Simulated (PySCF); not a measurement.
**Correlation energy of Br²⁺ (bromine, charge +2)**

[Ar] 3d10 4s2 4p3, high-spin 4S determinant. All numbers are calculated (PySCF 2.14, the spin-free X2C one-electron Hamiltonian (Gaussian nucleus), in ANO-RCC-VTZP). Frozen: [Ar] 3d10; 5 electrons correlated.

| level | correlation energy (mhartree) |
| --- | --- |
| CCSD | -92.23 |
| (T) | -2.21 |
| CCSD(T) | -94.44 |
| CCSDT | -94.91 |

Diagnostics: T1 = 0.0015, D1 = 0.0035, largest double amplitude 0.050.

Q: Is a single reference adequate?

A: Yes, within this model without spin-orbit coupling: T1 lies below 0.03 and no double amplitude reaches 0.07.
